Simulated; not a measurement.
Results of a calculation; reference values are marked as such.
Po I, configuration [Hg] 6p4.

Level of theory: scalar-relativistic Kohn-Sham, r2SCAN, spin-polarised, spherical densities, finite nucleus; open shells are filled with parallel spins first (spin-orbit coupling, left out, can overturn this in heavy ions); meta-GGA in the generalised Kohn-Sham scheme; Fermi nuclear charge, rms radius 5.5628 fm (a radial shooting solver on a logarithmic mesh with Libxc functionals).

Energy parts (eV):
part                       energy
total                  -603768.92
kinetic                 686802.81
electron-nucleus      -1510595.95
Hartree                 231000.99
exchange-correlation    -10976.77

Orbitals (lengths in bohr, moments of r in powers of bohr):
| orbital | occ. | eigenvalue (eV) | <r^4> | <1/r> |
|---|---|---|---|---|
| 1s up | 1 | -93323.14 | 3.139e-07 | 105.2 |
| 1s down | 1 | -93323.09 | 3.139e-07 | 105.2 |
| 2s up | 1 | -16875.14 | 0.00004481 | 24.75 |
| 2s down | 1 | -16875.14 | 0.00004481 | 24.75 |
| 2p up | 3 | -14396.09 | 0.00003782 | 21.54 |
| 2p down | 3 | -14396.07 | 0.00003782 | 21.54 |
| 3s up | 1 | -4108.110 | 0.001596 | 9.177 |
| 3s down | 1 | -4108.096 | 0.001596 | 9.177 |
| 3p up | 3 | -3399.405 | 0.001804 | 8.250 |
| 3p down | 3 | -3399.385 | 0.001804 | 8.249 |
| 3d up | 5 | -2696.050 | 0.001389 | 7.716 |
| 3d down | 5 | -2696.030 | 0.001389 | 7.716 |
| 4s up | 1 | -962.8319 | 0.03424 | 3.956 |
| 4s down | 1 | -962.7913 | 0.03424 | 3.956 |
| 4p up | 3 | -729.7144 | 0.04615 | 3.548 |
| 4p down | 3 | -729.6734 | 0.04614 | 3.548 |
| 4d up | 5 | -465.0096 | 0.06122 | 3.193 |
| 4d down | 5 | -464.9622 | 0.06120 | 3.193 |
| 5s up | 1 | -174.9941 | 0.7779 | 1.685 |
| 4f up | 7 | -174.9827 | 0.09175 | 2.813 |
| 4f down | 7 | -174.9276 | 0.09171 | 2.813 |
| 5s down | 1 | -174.8667 | 0.7790 | 1.684 |
| 5p up | 3 | -108.7147 | 1.352 | 1.450 |
| 5p down | 3 | -108.6394 | 1.348 | 1.449 |
| 5d up | 5 | -34.1118 | 4.310 | 1.116 |
| 5d down | 5 | -33.9272 | 4.116 | 1.121 |
| 6s up | 1 | -18.0296 | 37.14 | 0.6181 |
| 6s down | 1 | -16.5145 | 35.54 | 0.6296 |
| 6p up | 3 | -6.4786 | 127.8 | 0.4565 |
| 6p down | 1 | -4.8170 | 154.6 | 0.4493 |

The highest occupied level is 6p down at -4.817 eV. The electron density at the nucleus is 3.486e+06 e/bohr^3 (large components only).

Cost: the calculation behind this took 0.28 s on one thread (processor not recorded).
